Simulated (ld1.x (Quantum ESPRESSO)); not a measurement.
# La (Z = 57): TM pseudisation with PBE, fully relativistic reference atom.

ld1.x (Quantum ESPRESSO) 7.5 was run on this input:

```
&input
   title='La', zed=57., rel=2, dft='PBE', iswitch=3,
   config='[Xe] 4f0 5d1 6s0 6p0', rel_dist='average',
   nld=7, rlderiv=3.95, eminld=-5.0, emaxld=5.0, deld=0.02
 /
 &inputp
   pseudotype=2, tm=.true., lloc=0,
   nlcc=.true., new_core_ps=.true.,
   file_pseudopw='La.UPF', file_wfcaegen='ae.wfc', file_wfcncgen='nc.wfc', file_beta='beta', file_chi='chi'
 /
4
5P  2  1   6.00   0.00  1.85  1.85  0.0
5D  3  2   1.00   0.00  2.55  2.55  0.0
4F  4  3   0.00   0.00  1.60  1.60  0.0
6S  1  0   0.00   0.00  3.65  3.65  0.0
 &test
   configts(1)='4f0 5p6 5d1 6s0 6p0'
 /
```

Command:

```bash
ld1.x < La.in > La.out
```

The program printed (shortened: banner, matrices, multipoles, cross overlaps and the repeated all-electron block are left out):

```
Program LD1 v.7.5
     --------------------------- All-electron run ----------------------------

     La
     dirac relativistic calculation

     atomic number is 57.00
     dft =PBE   lsd =0 sic =0 latt =0  beta=0.20 tr2=1.0E-14
     Exchange-correlation= PBE
                           (   1   4   3   4   0   0   0)
     mesh =1253 r(mesh) = 100.17801 a.u. xmin = -7.00 dx = 0.01250
     1 Ry =  13.60569312 eV, c = 137.03599908

     n l j   nl                  e(Ry)          e(Ha)          e(eV)
     Spin orbit split results
     1 0 0.5 1S 1( 2.00)     -2846.7927     -1423.3964    -38732.5880
     2 0 0.5 2S 1( 2.00)      -453.7828      -226.8914     -6174.0295
     2 1 0.5 2P 1( 2.00)      -427.9959      -213.9979     -5823.1805
     2 1 1.5 2P 1( 4.00)      -397.6310      -198.8155     -5410.0451
     3 0 0.5 3S 1( 2.00)       -97.7974       -48.8987     -1330.6012
     3 1 0.5 3P 1( 2.00)       -86.9310       -43.4655     -1182.7571
     3 1 1.5 3P 1( 4.00)       -81.0128       -40.5064     -1102.2357
     4 0 0.5 4S 1( 2.00)       -20.4967       -10.2483      -278.8718
     4 1 0.5 4P 1( 2.00)       -16.4987        -8.2494      -224.4767
     4 1 1.5 4P 1( 4.00)       -15.2397        -7.6198      -207.3464
     3 2 1.5 3D 1( 4.00)       -61.9900       -30.9950      -843.4165
     3 2 2.5 3D 1( 6.00)       -60.7239       -30.3620      -826.1914
     5 0 0.5 5S 1( 2.00)        -3.7829        -1.8915       -51.4691
     5 1 0.5 5P 1( 2.00)        -2.6949        -1.3475       -36.6664
     5 1 1.5 5P 1( 4.00)        -2.5083        -1.2542       -34.1278
     4 2 1.5 4D 1( 4.00)        -8.6877        -4.3438      -118.2015
     4 2 2.5 4D 1( 6.00)        -8.4690        -4.2345      -115.2269
     4 3 2.5 4F 1( 0.00)        -1.2584        -0.6292       -17.1213
     4 3 3.5 4F 1( 0.00)        -1.2378        -0.6189       -16.8413
     5 2 1.5 5D 1( 0.40)        -1.0904        -0.5452       -14.8355
     5 2 2.5 5D 1( 0.60)        -1.0725        -0.5363       -14.5924
     6 0 0.5 6S 1( 0.00)        -0.9935        -0.4967       -13.5167
     6 1 0.5 6P 1( 0.00)        -0.7507        -0.3753       -10.2138
     6 1 1.5 6P 1( 0.00)        -0.7223        -0.3611        -9.8271
     Averaged results
     1 0     1S 1( 2.00)     -2846.7927     -1423.3964    -38732.5880
     2 0     2S 1( 2.00)      -453.7828      -226.8914     -6174.0295
     2 1     2P 1( 6.00)      -407.7526      -203.8763     -5547.7569
     3 0     3S 1( 2.00)       -97.7974       -48.8987     -1330.6012
     3 1     3P 1( 6.00)       -82.9856       -41.4928     -1129.0762
     4 0     4S 1( 2.00)       -20.4967       -10.2483      -278.8718
     4 1     4P 1( 6.00)       -15.6594        -7.8297      -213.0565
     3 2     3D 1(10.00)       -61.2304       -30.6152      -833.0814
     5 0     5S 1( 2.00)        -3.7829        -1.8915       -51.4691
     5 1     5P 1( 6.00)        -2.5705        -1.2853       -34.9740
     4 2     4D 1(10.00)        -8.5565        -4.2782      -116.4167
     4 3     4F 1( 0.00)        -1.2466        -0.6233       -16.9613
     5 2     5D 1( 1.00)        -1.0797        -0.5398       -14.6896
     6 0     6S 1( 0.00)        -0.9935        -0.4967       -13.5167
     6 1     6P 1( 0.00)        -0.7318        -0.3659        -9.9560

     final scf error:  9.2E-15 reached in  21 iterations

     Etot =  -16993.783834 Ry,   -8496.891917 Ha, -231212.207846 eV

     Ekin =   18187.557799 Ry,    9093.778899 Ha,  247454.330065 eV
     Encl =  -41294.425458 Ry,  -20647.212729 Ha, -561839.280478 eV
     Eh   =    6520.275773 Ry,    3260.137886 Ha,   88712.871243 eV
     Exc  =    -407.191947 Ry,    -203.595974 Ha,   -5540.128677 eV

     normalization and overlap integrals

     s(1S/1S) =  1.000000  <r> =   0.0251  <r2> =    0.0009  r(max) =   0.0161
     s(2S/2S) =  1.000000  <r> =   0.1070  <r2> =    0.0136  r(max) =   0.0914
     s(2P/2P) =  1.000000  <r> =   0.0899  <r2> =    0.0100  r(max) =   0.0694
     s(2P/2P) =  1.000000  <r> =   0.0960  <r2> =    0.0112  r(max) =   0.0748
     s(3S/3S) =  1.000000  <r> =   0.2848  <r2> =    0.0928  r(max) =   0.2610
     s(3P/3P) =  1.000000  <r> =   0.2747  <r2> =    0.0877  r(max) =   0.2483
     s(3P/3P) =  1.000000  <r> =   0.2867  <r2> =    0.0953  r(max) =   0.2578
     s(4S/4S) =  1.000000  <r> =   0.6541  <r2> =    0.4828  r(max) =   0.6108
     s(4P/4P) =  1.000000  <r> =   0.6746  <r2> =    0.5175  r(max) =   0.6184
     s(4P/4P) =  1.000000  <r> =   0.7015  <r2> =    0.5594  r(max) =   0.6421
     s(3D/3D) =  1.000000  <r> =   0.2577  <r2> =    0.0785  r(max) =   0.2085
     s(3D/3D) =  1.000000  <r> =   0.2615  <r2> =    0.0806  r(max) =   0.2111
     s(5S/5S) =  1.000000  <r> =   1.5544  <r2> =    2.7108  r(max) =   1.4112
     s(5P/5P) =  1.000000  <r> =   1.7376  <r2> =    3.4091  r(max) =   1.5403
     s(5P/5P) =  1.000000  <r> =   1.8130  <r2> =    3.7108  r(max) =   1.5991
     s(4D/4D) =  1.000000  <r> =   0.7619  <r2> =    0.6733  r(max) =   0.6666
     s(4D/4D) =  1.000000  <r> =   0.7715  <r2> =    0.6902  r(max) =   0.6750
     s(4F/4F) =  1.000000  <r> =   1.1470  <r2> =    1.7226  r(max) =   0.7367
     s(4F/4F) =  1.000000  <r> =   1.1579  <r2> =    1.7577  r(max) =   0.7460
     s(5D/5D) =  1.000000  <r> =   2.5691  <r2> =    7.6187  r(max) =   2.1053
     s(5D/5D) =  1.000000  <r> =   2.6045  <r2> =    7.8283  r(max) =   2.1318
     s(6S/6S) =  1.000000  <r> =   3.7602  <r2> =   15.7537  r(max) =   3.4279
     s(6P/6P) =  1.000000  <r> =   4.3975  <r2> =   21.5577  r(max) =   4.0328
     s(6P/6P) =  1.000000  <r> =   4.5425  <r2> =   22.9888  r(max) =   4.1869

     ------------------------ End of All-electron run ------------------------

     --------------------- Generating NC pseudopotential ---------------------

      Generating local pot.: lloc=0, matching radius rcloc =   3.6500

      Computing core charge for nlcc:

       r > 1.23 : true rho core
      Core charge pseudized with two Bessel functions
      Integrated core pseudo-charge :  17.35

     Fully relativistic calculation: |psi|^2

     Wfc 5P LC norm =  0.99983970 SC norm =  0.00016029 missing  0.00000002

     Wfc 5P LC norm =  0.99985186 SC norm =  0.00014808 missing  0.00000006

     Wfc 5D LC norm =  0.99992535 SC norm =  0.00007459 missing  0.00000006

     Wfc 5D LC norm =  0.99992728 SC norm =  0.00007155 missing  0.00000117

     Wfc 4F LC norm =  0.99968873 SC norm =  0.00031127 missing  0.00000000

     Wfc 4F LC norm =  0.99969307 SC norm =  0.00030687 missing  0.00000006

      Wfc   5P  rcut= 1.835  Using Troullier-Martins method

      Wfc   5P  rcut= 1.835  Using Troullier-Martins method

      Wfc   5D  rcut= 2.539  Using Troullier-Martins method

      Wfc   5D  rcut= 2.539  Using Troullier-Martins method

      Wfc   4F  rcut= 1.619  Using Troullier-Martins method

      Wfc   4F  rcut= 1.619  Using Troullier-Martins method

     ------------------- End of pseudopotential generation -------------------

     Computing logarithmic derivative in   3.95792
     Computing logarithmic derivative in   3.95792
     Computing the partial wave expansion
       no projector for channel:   0
     R is outside the sphere for l=    1 j= 0.50
     R is outside the sphere for l=    1 j= 1.50
     R is outside the sphere for l=    2 j= 1.50
     R is outside the sphere for l=    2 j= 2.50
     R is outside the sphere for l=    3 j= 2.50
     R is outside the sphere for l=    3 j= 3.50

     ---------------------- Testing the pseudopotential ----------------------

     La
     dirac relativistic calculation

     atomic number is 57.00   valence charge is  9.00
     dft =PBE   lsd =0 sic =0 latt =0  beta=0.20 tr2=1.0E-14
     mesh =1253 r(mesh) = 100.17801 xmin = -7.00 dx = 0.01250

     n l  j  nl             e AE (Ry)       e PS (Ry)    De AE-PS (Ry)
     4 3 2.5 4F   1( 0.00)       -1.25839       -1.25837       -0.00002
     4 3 3.5 4F   1( 0.00)       -1.23781       -1.23782        0.00001
     2 1 0.5 5P   1( 2.00)       -2.69493       -2.69493        0.00000
     2 1 1.5 5P   1( 4.00)       -2.50834       -2.50836        0.00002
     3 2 1.5 5D   1( 0.40)       -1.09039       -1.09038       -0.00000
     3 2 2.5 5D   1( 0.60)       -1.07252       -1.07253        0.00000
     1 0 0.5 6S   1( 0.00)       -0.99346       -0.99346        0.00000
     3 1 0.5 6P   1( 0.00)       -0.75070       -0.67551       -0.07519  !
     3 1 1.5 6P   1( 0.00)       -0.72228       -0.66077       -0.06151  !

     eps = 2.1E-15  iter =  7

     Etot =  -16993.783834 Ry,   -8496.891917 Ha, -231212.207846 eV
     Etotps =   -76.159122 Ry,     -38.079561 Ha,   -1036.197647 eV

     Ekin =      12.578076 Ry,       6.289038 Ha,     171.133449 eV
     Encl =     -40.218657 Ry,     -20.109329 Ha,    -547.202709 eV
     Ehrt =      23.154578 Ry,      11.577289 Ha,     315.034078 eV
     Ecxc =     -44.811596 Ry,     -22.405798 Ha,    -609.692827 eV
     (Ecc =     -37.511810 Ry,     -18.755905 Ha,    -510.374173 eV)
     Epseu=     -26.861523 Ry,     -13.430761 Ha,    -365.469637 eV

     ---------------------- End of pseudopotential test ----------------------
```

Generation and configuration tests took about 2.4 s on one core of a shared server CPU.

Transferability test of the new file with ld1.x, input:

```
&input
   title='La', zed=57., rel=2, dft='PBE', iswitch=2,
   config='[Xe] 4f0 5d1 6s0 6p0', rel_dist='average'
 /
 &test
   file_pseudo='La.UPF', nconf=8,
   configts(1)='4f0 5p6 5d1 6s0 6p0',
   configts(2)='4f0 5p6 5d1 6s2 6p0',
   configts(3)='4f0 5p6 5d1 6s1 6p0',
   configts(4)='4f0 5p6 5d0 6s0 6p0',
   configts(5)='4f0 5p6 5d2 6s0 6p0',
   configts(6)='4f1 5p6 5d0 6s1 6p0',
   configts(7)='4f0 5p6 5d1 6s0 6p1',
   configts(8)='4f0 5p6 5d1 6s1.5 6p0'
 /
```

```bash
ld1.x < La.test.in > La.test.out
```

Pseudopotential blocks of its output, shortened (energy terms left out; the distinct warnings before each block abridged to one line each):

```
     ---------------------- Testing the pseudopotential ----------------------

     n l  j  nl             e AE (Ry)       e PS (Ry)    De AE-PS (Ry)
     4 3 2.5 4F   1( 0.00)       -1.25839       -1.25837       -0.00002
     4 3 3.5 4F   1( 0.00)       -1.23781       -1.23782        0.00001
     2 1 0.5 5P   1( 2.00)       -2.69493       -2.69493        0.00000
     2 1 1.5 5P   1( 4.00)       -2.50834       -2.50836        0.00002
     3 2 1.5 5D   1( 0.40)       -1.09039       -1.09038       -0.00000
     3 2 2.5 5D   1( 0.60)       -1.07252       -1.07253        0.00000
     1 0 0.5 6S   1( 0.00)       -0.99346       -0.99346        0.00000
     3 1 0.5 6P   1( 0.00)       -0.75070       -0.67551       -0.07519  !
     3 1 1.5 6P   1( 0.00)       -0.72228       -0.66077       -0.06151  !

     eps = 1.8E-15  iter =  7

     Etot =  -16993.783834 Ry,   -8496.891917 Ha, -231212.207847 eV
     Etotps =   -76.159122 Ry,     -38.079561 Ha,   -1036.197646 eV

     ---------------------- End of pseudopotential test ----------------------

          Warning: n=4, l=3 expected 0 nodes, found 1
     ---------------------- Testing the pseudopotential ----------------------

     n l  j  nl             e AE (Ry)       e PS (Ry)    De AE-PS (Ry)
     4 3 2.5 4F   1( 0.00)       -0.33085       -0.35378        0.02293  !
     4 3 3.5 4F   1( 0.00)       -0.31060       -0.33335        0.02275  !
     2 1 0.5 5P   1( 2.00)       -1.77384       -1.78485        0.01101  !
     2 1 1.5 5P   1( 4.00)       -1.58955       -1.59961        0.01007  !
     3 2 1.5 5D   1( 0.40)       -0.23531       -0.23806        0.00275
     3 2 2.5 5D   1( 0.60)       -0.22151       -0.22403        0.00252
     1 0 0.5 6S   1( 2.00)       -0.27041       -0.27070        0.00029
     3 1 0.5 6P   1( 0.00)       -0.10822       -0.08181       -0.02642  !
     3 1 1.5 6P   1( 0.00)       -0.09567       -0.07562       -0.02004  !

     eps = 6.9E-15  iter = 11

     Etot =  -16995.022439 Ry,   -8497.511219 Ha, -231229.059917 eV
     Etotps =   -77.397918 Ry,     -38.698959 Ha,   -1053.052324 eV
     dEtot_ae =      -1.238604 Ry
     dEtot_ps =      -1.238796 Ry,   Delta E=       0.000192 Ry

     ---------------------- End of pseudopotential test ----------------------

          ---------------------- Testing the pseudopotential ----------------------

     n l  j  nl             e AE (Ry)       e PS (Ry)    De AE-PS (Ry)
     4 3 2.5 4F   1( 0.00)       -0.75857       -0.77177        0.01320  !
     4 3 3.5 4F   1( 0.00)       -0.73820       -0.75130        0.01311  !
     2 1 0.5 5P   1( 2.00)       -2.20036       -2.20635        0.00598  !
     2 1 1.5 5P   1( 4.00)       -2.01550       -2.02095        0.00545  !
     3 2 1.5 5D   1( 0.40)       -0.63450       -0.63611        0.00161
     3 2 2.5 5D   1( 0.60)       -0.61876       -0.62026        0.00149
     1 0 0.5 6S   1( 1.00)       -0.61307       -0.61314        0.00007
     3 1 0.5 6P   1( 0.00)       -0.41091       -0.36369       -0.04722  !
     3 1 1.5 6P   1( 0.00)       -0.39083       -0.35338       -0.03745  !

     eps = 2.0E-15  iter =  9

     Etot =  -16994.583975 Ry,   -8497.291988 Ha, -231223.094319 eV
     Etotps =   -76.959233 Ry,     -38.479617 Ha,   -1047.083708 eV
     dEtot_ae =      -0.800141 Ry
     dEtot_ps =      -0.800111 Ry,   Delta E=      -0.000030 Ry

     ---------------------- End of pseudopotential test ----------------------

          ---------------------- Testing the pseudopotential ----------------------

     n l  j  nl             e AE (Ry)       e PS (Ry)    De AE-PS (Ry)
     4 3 2.5 4F   1( 0.00)       -2.01821       -2.03632        0.01811  !
     4 3 3.5 4F   1( 0.00)       -1.99701       -2.01510        0.01809  !
     2 1 0.5 5P   1( 2.00)       -3.42193       -3.43607        0.01414  !
     2 1 1.5 5P   1( 4.00)       -3.22753       -3.24097        0.01345  !
     3 2 1.5 5D   1( 0.00)       -1.72843       -1.73637        0.00795  !
     3 2 2.5 5D   1( 0.00)       -1.70671       -1.71447        0.00775  !
     1 0 0.5 6S   1( 0.00)       -1.49281       -1.49213       -0.00068
     3 1 0.5 6P   1( 0.00)       -1.19405       -1.06505       -0.12900  !
     3 1 1.5 6P   1( 0.00)       -1.15325       -1.04441       -0.10885  !

     eps = 9.6E-17  iter =  7

     Etot =  -16992.391889 Ry,   -8496.195945 Ha, -231193.269472 eV
     Etotps =   -74.763203 Ry,     -37.381601 Ha,   -1017.205196 eV
     dEtot_ae =       1.391945 Ry
     dEtot_ps =       1.395919 Ry,   Delta E=      -0.003974 Ry

     ---------------------- End of pseudopotential test ----------------------

          ---------------------- Testing the pseudopotential ----------------------

     n l  j  nl             e AE (Ry)       e PS (Ry)    De AE-PS (Ry)
     4 3 2.5 4F   1( 0.00)       -0.60725       -0.59226       -0.01499  !
     4 3 3.5 4F   1( 0.00)       -0.58718       -0.57226       -0.01491  !
     2 1 0.5 5P   1( 2.00)       -2.05990       -2.04906       -0.01085  !
     2 1 1.5 5P   1( 4.00)       -1.87873       -1.86849       -0.01024  !
     3 2 1.5 5D   1( 0.80)       -0.53532       -0.52973       -0.00559  !
     3 2 2.5 5D   1( 1.20)       -0.52118       -0.51580       -0.00538  !
     1 0 0.5 6S   1( 0.00)       -0.54895       -0.55075        0.00180
     3 1 0.5 6P   1( 0.00)       -0.36117       -0.32318       -0.03799  !
     3 1 1.5 6P   1( 0.00)       -0.34363       -0.31399       -0.02964  !

     eps = 3.9E-15  iter =  9

     Etot =  -16994.578677 Ry,   -8497.289339 Ha, -231223.022239 eV
     Etotps =   -76.950760 Ry,     -38.475380 Ha,   -1046.968422 eV
     dEtot_ae =      -0.794843 Ry
     dEtot_ps =      -0.791637 Ry,   Delta E=      -0.003206 Ry

     ---------------------- End of pseudopotential test ----------------------

          ---------------------- Testing the pseudopotential ----------------------

     n l  j  nl             e AE (Ry)       e PS (Ry)    De AE-PS (Ry)
     4 3 2.5 4F   1( 0.43)       -0.39692       -0.30855       -0.08836  !
     4 3 3.5 4F   1( 0.57)       -0.38028       -0.29278       -0.08750  !
     2 1 0.5 5P   1( 2.00)       -1.99994       -1.96873       -0.03121  !
     2 1 1.5 5P   1( 4.00)       -1.82899       -1.80285       -0.02614  !
     3 2 1.5 5D   1( 0.00)       -0.54279       -0.53453       -0.00826  !
     3 2 2.5 5D   1( 0.00)       -0.53008       -0.52254       -0.00754  !
     1 0 0.5 6S   1( 1.00)       -0.57359       -0.58410        0.01052  !
     3 1 0.5 6P   1( 0.00)       -0.38682       -0.35001       -0.03682  !
     3 1 1.5 6P   1( 0.00)       -0.36897       -0.34004       -0.02893  !

     eps = 7.6E-15  iter = 12

     Etot =  -16994.561558 Ry,   -8497.280779 Ha, -231222.789320 eV
     Etotps =   -76.901866 Ry,     -38.450933 Ha,   -1046.303184 eV
     dEtot_ae =      -0.777724 Ry
     dEtot_ps =      -0.742743 Ry,   Delta E=      -0.034981 Ry

     ---------------------- End of pseudopotential test ----------------------

          Warning: n=2, l=1 expected 0 nodes, found 1
     ---------------------- Testing the pseudopotential ----------------------

     n l  j  nl             e AE (Ry)       e PS (Ry)    De AE-PS (Ry)
     4 3 2.5 4F   1( 0.00)       -0.83548       -0.87601        0.04053  !
     4 3 3.5 4F   1( 0.00)       -0.81502       -0.85551        0.04049  !
     2 1 0.5 5P   1( 2.00)       -2.27588       -2.31371        0.03783  !
     2 1 1.5 5P   1( 4.00)       -2.09020       -2.12752        0.03732  !
     3 2 1.5 5D   1( 0.40)       -0.69433       -0.72364        0.02931  !
     3 2 2.5 5D   1( 0.60)       -0.67790       -0.70683        0.02893  !
     1 0 0.5 6S   1( 0.00)       -0.65511       -0.67371        0.01860  !
     3 1 0.5 6P   1( 0.33)       -0.45112       -0.41892       -0.03220  !
     3 1 1.5 6P   1( 0.67)       -0.43084       -0.40861       -0.02223  !

     eps = 6.9E-15  iter = 23

     Etot =  -16994.367318 Ry,   -8497.183659 Ha, -231220.146550 eV
     Etotps =   -76.699982 Ry,     -38.349991 Ha,   -1043.556415 eV
     dEtot_ae =      -0.583484 Ry
     dEtot_ps =      -0.540860 Ry,   Delta E=      -0.042624 Ry

     ---------------------- End of pseudopotential test ----------------------

          ---------------------- Testing the pseudopotential ----------------------

     n l  j  nl             e AE (Ry)       e PS (Ry)    De AE-PS (Ry)
     4 3 2.5 4F   1( 0.00)       -0.53485       -0.55354        0.01869  !
     4 3 3.5 4F   1( 0.00)       -0.51455       -0.53310        0.01855  !
     2 1 0.5 5P   1( 2.00)       -1.97760       -1.98639        0.00879  !
     2 1 1.5 5P   1( 4.00)       -1.79314       -1.80117        0.00803  !
     3 2 1.5 5D   1( 0.40)       -0.42707       -0.42939        0.00232
     3 2 2.5 5D   1( 0.60)       -0.41234       -0.41448        0.00215
     1 0 0.5 6S   1( 1.50)       -0.43684       -0.43709        0.00024
     3 1 0.5 6P   1( 0.00)       -0.25425       -0.21782       -0.03643  !
     3 1 1.5 6P   1( 0.00)       -0.23787       -0.20948       -0.02838  !

     eps = 2.1E-16  iter =  9

     Etot =  -16994.846086 Ry,   -8497.423043 Ha, -231226.660516 eV
     Etotps =   -77.221424 Ry,     -38.610712 Ha,   -1050.650991 eV
     dEtot_ae =      -1.062252 Ry
     dEtot_ps =      -1.062301 Ry,   Delta E=       0.000050 Ry

     ---------------------- End of pseudopotential test ----------------------
```
